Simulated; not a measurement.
Calculated with an electronic-structure code (gas phase, PBE0-D4/def2-TZVP geometries, no zero-point term in ΔE). CBS: MP2 limit from def2 TZ/QZ plus the TZ coupled-cluster correction, frozen cores. DFT in def2-TZVPP. Scalar relativity is left out up to krypton. Each species was taken in one conformer, which may not be the lowest.

`[NH2][Zn][AlH][F]` + `C[SiH2]N` → `[NH2][Zn][NH2]` + `C[SiH2][AlH][F]`  (redistribution)

```csv
species,LDA (SPW92) energy (Eh)
`[NH2][Zn][AlH][F]`,-2173.34473
`C[SiH2]N`,-384.61281
`[NH2][Zn][NH2]`,-1887.56845
`C[SiH2][AlH][F]`,-670.36485
```

(1) Work out ΔE.

Largest T1 diagnostic among the species: 0.016.

## Answers

(1) ΔE = (-1887.56845) + (-670.36485) − (-2173.34473) − (-384.61281) = 0.02424 Eh = +63.6 kJ/mol. CCSD(T)/CBS gives +68.6 kJ/mol.

From PBE to PBE0 (25 % exact exchange), in def2-TZVPP and without D4, ΔE moves by +5.7 kJ/mol. Leaving LDA and LC-ωPBE aside and taking each functional with its dispersion term where it has one, the values, not all of them listed here, spread over 19.3 kJ/mol, from PBE-D4 to BHLYP-D4.

Wall times of runs on species here (7 to 10 atoms): PBE-D4/def2-TZVPP single point (4 runs), 1.1 to 3.7 s each; PBE0-D4/def2-TZVP vibrational analysis (4 runs), 37 s to 2.8 min each. They ran on 2 to 4 threads of Arm Neoverse V1 (where recorded). Some hosts were shared with other jobs. The program was a development build.
